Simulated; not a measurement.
One change: `F[SiH2]NP` becomes `CN[SiH2]F`.

PBE0-D4/def2-TZVP geometries, multiplicity 1. Each molecule was computed in one conformer, which needn't be the lowest.

```json
{"property": "HOMO–LUMO gap (B3LYP/def2-TZVPP) / eV", "`F[SiH2]NP`": "7.01"}
{"property": "LUMO energy (B3LYP/def2-TZVPP) / eV", "`F[SiH2]NP`": "-0.33"}
{"property": "HOMO–LUMO gap (ωB97M-V/def2-TZVPP) / eV", "`F[SiH2]NP`": "11.40"}
{"property": "LUMO energy (PBE/def2-TZVPP) / eV", "`F[SiH2]NP`": "-1.00"}
{"property": "HOMO energy (ωB97M-V/def2-TZVPP) / eV", "`F[SiH2]NP`": "-9.75"}
{"property": "HOMO energy (B3LYP/def2-TZVPP) / eV", "`F[SiH2]NP`": "-7.34"}
```

**Question.** What does the change do to each property? (An estimate is asked.)

**Answer.** The calculation gave: 
| property | `CN[SiH2]F` | shift |
| --- | --- | --- |
| HOMO–LUMO gap (B3LYP/def2-TZVPP) / eV | 7.54 | 0.53 |
| LUMO energy (B3LYP/def2-TZVPP) / eV | 0.41 | 0.74 |
| HOMO–LUMO gap (ωB97M-V/def2-TZVPP) / eV | 11.93 | 0.53 |
| LUMO energy (PBE/def2-TZVPP) / eV | -0.13 | 0.87 |
| HOMO energy (ωB97M-V/def2-TZVPP) / eV | -9.73 | 0.02 |
| HOMO energy (B3LYP/def2-TZVPP) / eV | -7.13 | 0.21 |

With PBE0 the HOMO rises by 0.18 eV and the LUMO rises by 0.80 eV, so the gap widens by about 0.62 eV. PBE moves the HOMO by 0.40 eV and ωB97M-V by 0.02 eV. The zero-point energy changes by 52.4 kJ/mol with +3 modes.

B3LYP here is the variant with VWN-RPA as its local correlation; programs differ in this.

Positive LUMOs are unbound, so they and the gaps depend on the basis.

Wall times of runs on species here (9 to 10 atoms): PBE0-D4/def2-TZVPP single point (2 runs), 3.2 to 4 s each; B97M-V/def2-TZVPP single point (2 runs), 9 to 14 s each; wB97M-V/def2-TZVPP single point (2 runs), 13 to 16 s each; PBE0-D4/def2-TZVP relaxation (2 runs), 32 to 42 s each; PBE0-D4/def2-TZVP vibrational analysis (2 runs), 2.3 to 3.2 min each. They ran on 2 threads of AMD EPYC 7R13 or Arm Neoverse V1. The hosts were shared with other jobs. The program was a development build.
